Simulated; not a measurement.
`C[SiH2][AlH][O][SiH3]` and `C[SiH2][AlH][CH2]O` differ in one atom or group.

PBE0-D4/def2-TZVP geometries, multiplicity 1. Each molecule was computed in one conformer, which needn't be the lowest.

| property | `C[SiH2][AlH][O][SiH3]` |
| --- | --- |
| size of the dipole moment (B3LYP/def2-TZVPP) / D | 0.73 |
| HOMO–LUMO gap (PBE/def2-TZVPP) / eV | 3.92 |
| HOMO–LUMO gap (ωB97M-V/def2-TZVPP) / eV | 9.43 |
| HOMO energy (B3LYP/def2-TZVPP) / eV | -7.08 |
| HOMO energy (PBE0/def2-TZVPP) / eV | -7.27 |
| size of the dipole moment (ωB97M-V/def2-TZVPP) / D | 0.70 |

What does the change do to each property? (An estimate is asked.)

The program gave:
```json
{"property": "size of the dipole moment (B3LYP/def2-TZVPP) / D", "`C[SiH2][AlH][CH2]O`": "2.02", "shift": "1.29"}
{"property": "HOMO–LUMO gap (PBE/def2-TZVPP) / eV", "`C[SiH2][AlH][CH2]O`": "3.53", "shift": "-0.39"}
{"property": "HOMO–LUMO gap (ωB97M-V/def2-TZVPP) / eV", "`C[SiH2][AlH][CH2]O`": "9.01", "shift": "-0.42"}
{"property": "HOMO energy (B3LYP/def2-TZVPP) / eV", "`C[SiH2][AlH][CH2]O`": "-6.79", "shift": "0.29"}
{"property": "HOMO energy (PBE0/def2-TZVPP) / eV", "`C[SiH2][AlH][CH2]O`": "-6.98", "shift": "0.29"}
{"property": "size of the dipole moment (ωB97M-V/def2-TZVPP) / D", "`C[SiH2][AlH][CH2]O`": "2.06", "shift": "1.36"}
```

With PBE0 the HOMO rises by 0.29 eV and the LUMO falls by 0.12 eV, so the gap narrows by about 0.41 eV. PBE moves the HOMO by 0.28 eV and ωB97M-V by 0.28 eV. Dipoles are sizes alone; their direction can turn.

B3LYP here is the variant with VWN-RPA as its local correlation; programs differ in this.

Positive LUMOs are unbound, so they and the gaps depend on the basis.

Wall-clock times of runs on species here (14 atoms): PBE0-D4/def2-TZVPP single point (2 runs), 3.4 to 5.5 s each; wB97M-V/def2-TZVPP single point (2 runs), 12 to 19 s each; PBE0-D4/def2-TZVP relaxation (2 runs), 2.2 min each. They ran on 4 threads of Arm Neoverse V1 or Intel Xeon Platinum 8488C. The hosts were shared, so the times are rough. The program was a development build.
